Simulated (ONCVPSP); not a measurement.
## lanthanum (La): ONCV pseudisation with LDA (Perdew-Zunger), scalar-relativistic reference atom.

ONCVPSP 4.0.1 input, shortened (lines: element, Z, core and valence counts, functional; n l f; lmax; l rc ep ncon nbas qcut; lloc lpopt rc5 dvloc0; l nproj debl; icmod fcfact rcfact), LDA (Perdew-Zunger), scalar-relativistic:

```
  La 57.00    9    4        3      upf
    1    0    2.00
    2    0    2.00
    2    1    6.00
    3    0    2.00
    3    1    6.00
    3    2   10.00
    4    0    2.00
    4    1    6.00
    4    2   10.00
    5    0    2.00
    5    1    6.00
    5    2    1.00
    6    0    1.50
    3
    0    2.60    0.00    4    8    5.10
    1    1.95    0.00    3    8    5.10
    2    2.60    0.00    4    8    3.70
    3    2.50    0.03    3    6    5.10
    4    5    1.55    0.00
    0    2    1.80
    1    1    3.40
    2    2    3.60
    3    3    1.70
    0    0.00    0.00
```

In the f channel the program set the typed energies aside and used -0.272, 1.428, 3.128 Ha.

All-electron outer shells of the reference configuration (LDA (Perdew-Zunger), scalar-relativistic, ld1.x):

| shell | level (eV) | outermost node (bohr) | outermost maximum (bohr) |
| --- | --- | --- | --- |
| 5s | -41.88 | 0.77 | 1.41 |
| 5p | -25.28 | 0.83 | 1.58 |
| 6s | -6.14 | 1.85 | 3.65 |
| 5d | -5.84 | 0.95 | 2.21 |

(1) Estimate the cutoffs (Ha) at which the residual kinetic energy of the hardest occupied pseudo-wave falls to 1 and 0.1 mHa per electron.

(2) What does a ghost test show?

(3) Which valence shell sets the plane-wave cutoff?

(4) Tests: 5s2 5p6 5d1 6s2; 5s2 5p6 5d1 6s1; 5s2 5p6 5d1 6s0; 5s2 5p6 5d1 6s0 6p2. Which has the largest error in its energy relative to the reference configuration, and how large is it?

Results:

(1) 10 Ha and 14 Ha. The cutoffs count occupied waves only; projector 2 of the f channel, the hardest unoccupied one, needs 46 Ha at the loose tolerance.

(2) No bound ghost flagged; GHOST(+) flagged for s at 39.6 eV.

(3) 5p: 10 Ha for 1 mHa per electron, against 8 Ha for 5s.

(4) 5s2 5p6 5d1 6s0 6p2, with +105 meV (all-electron minus pseudo) on +2.57 eV.

The ONCVPSP run behind this took 5.7 s (wall time) on one thread (processor not recorded).
